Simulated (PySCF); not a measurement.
Compound: C2H10BP.
SMILES with atom numbers: `[BH3-:1][PH+:2]([CH3:3])[CH3:4]` (hydrogens: H5, H6, H7 on B1; H8 on P2; H9, H10, H11 on C3; H12, H13, H14 on C4)

Method: PBE0-D3(BJ)/def2-SVP geometry optimisation, gas phase (PySCF).

Question: List the bond lengths and angles at this level.

Answer: 
```
                  bond  length (pm)   order
                 B1–P2        190.6  single
          P2–C3, P2–C4        182.1  single
   B1–H5, B1–H6, B1–H7        122.4  single
                 P2–H8        141.9  single
C3–H9 and 5 like bonds        109.9  single
```

Bonds in one row agree within 1 pm and their mean is given. Orders are formal, as drawn. A selection of angles:
```
     angle  degrees
  P2–B1–H5    102.6
  P2–B1–H6    105.7
  H5–B1–H6    113.4
  B1–P2–C3    114.6
  B1–P2–H8    115.9
  C3–P2–C4    105.3
  C3–P2–H8    102.4
  P2–C3–H9    112.2
 P2–C3–H10    108.8
 P2–C3–H11    108.3
 H9–C3–H10    109.7
H10–C3–H11    108.1
```

B1 (four-coordinate boron) is distorted tetrahedral (angles from 102.6° to 114.4°). P2 (phosphorus bonded to B, 2 C and H) is distorted tetrahedral (angles from 102.3° to 115.9°).

Point group: Cs (every atom within 0.08 Å of its image). No PBE0-D3(BJ)/def2-SVP frequencies stand behind this structure, so it isn't proved a minimum.

Time: 14 s. Hardware: one thread, Arm Neoverse V2, on a shared host. That covers the optimisation of the geometry.
